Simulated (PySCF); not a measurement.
A species of formula C5H11InN2 has this rotational fingerprint, computed with PBE0-D3(BJ)/def2-SVP geometry optimisation, gas phase, def2 core potentials past Kr in PySCF:

| Item | Value |
| --- | --- |
| Rotational constants | A = 2011, B = 937.4, C = 935.5 MHz |
| Dipole components | \|μa\| = 1.32 D, \|μb\| = 0.03 D, \|μc\| = 0.02 D |
| Inertial defect | -250.19 u·Å² |
| κ | -1.00 |

Question: Which candidate fits, each taken in the one conformer that was computed?
A. `[CH3][In]1([CH3])[NH]C=CC=[NH]->1` (InMe2(nacnacH))
B. In(IMe)H3, `[H][In]([H])([H])<-[c-]1n(C)cc[n+]1C`

Answer: A. It is [CH3][In]1([CH3])[NH]C=CC=[NH]->1. The candidates at the same level (rigid rotor, commonest isotopes):

```json
{"SMILES": "[CH3][In]1([CH3])[NH]C=CC=[NH]->1", "A (MHz)": "2011", "B (MHz)": "937.4", "C (MHz)": "935.5", "μa (D)": "1.32", "μb (D)": "0.03", "μc (D)": "0.02", "Δ (u·Å²)": "-250.19", "point group": "near C2v", "rotor": "–"}
{"SMILES": "[H][In]([H])([H])<-[c-]1n(C)cc[n+]1C", "A (MHz)": "2024", "B (MHz)": "785.5", "C (MHz)": "575.7", "μa (D)": "7.90", "μb (D)": "0.02", "μc (D)": "0.01", "Δ (u·Å²)": "-15.31", "point group": "–", "rotor": "asymmetric top"}
```

`[H][In]([H])([H])<-[c-]1n(C)cc[n+]1C` has C 38 % too low. No structure here is proved a minimum.

Time and hardware: of two timed runs behind this (PBE0-D3(BJ)/def2-SVP geometry optimisation; inputs of 19 atoms), the shorter took 3.1 min of wall time and the longer 3.8 min, on one thread of Arm Neoverse V1 or Arm Neoverse V2. The hosts were shared, so the times are rough.
